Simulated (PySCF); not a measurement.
Compound: Ga(CNMe)H3, C₂H₆GaN.
Geometry (PBE0-D3(BJ)/def2-SVP, Å), atoms numbered from 1 in this order:
```xyz
10
C2H6GaN angstrom
Ga     0.011   -0.008   -2.454
C      0.022   -0.007   -0.332
N      0.015   -0.008    0.829
C      0.012   -0.007    2.237
H     -1.023   -0.037    2.605
H      0.501    0.905    2.607
H      0.555   -0.887    2.609
H      1.571   -0.004   -2.711
H     -0.775    1.342   -2.695
H     -0.764   -1.365   -2.691
```

Lines to be assigned: C 1s: 292.96 (area 1), 293.99 (area 1) eV; N 1s: 407.20 eV.

Computed with delta-SCF UKS SCAN, pcX-2 on the ionised atom, pcseg-1 elsewhere, spin-free X2C in PySCF 2.14.0. Geometry: PBE0-D3(BJ)/def2-SVP; no solvent, vibrations or thermal averaging.

Q: Which carbon gives which C 1s line?

A: 292.96 eV: C2 (carbon bonded to Ga and N); 293.99 eV: C4 (carbon bonded to N and 3 H). Lowest listed C 1s: C2, bonded to N and Ga. Highest, 1.03 eV above it: C4, bonded to N and 3 H.

Bonded neighbours of each site: C2: N and Ga; N3: 2 C; C4: N and 3 H.

Q: Which effective nuclear charge Zeff reproduces each element's mean 1s value in the hydrogen-like formula E = 13.606 eV × Zeff²?

A: C (Z = 6): mean 293.5 eV, Zeff = 4.64, Z − Zeff = 1.36; N (Z = 7): mean 407.2 eV, Zeff = 5.47, Z − Zeff = 1.53. Means run over the listed sites, weighted by atom count.

No level of gallium is listed.

Time and hardware: the PySCF run behind this (10 atoms in its input) took 40 s (wall time) on one thread of Intel Xeon at 2.5 GHz, with a peak memory of 0.49 GiB. The host was shared with other jobs.
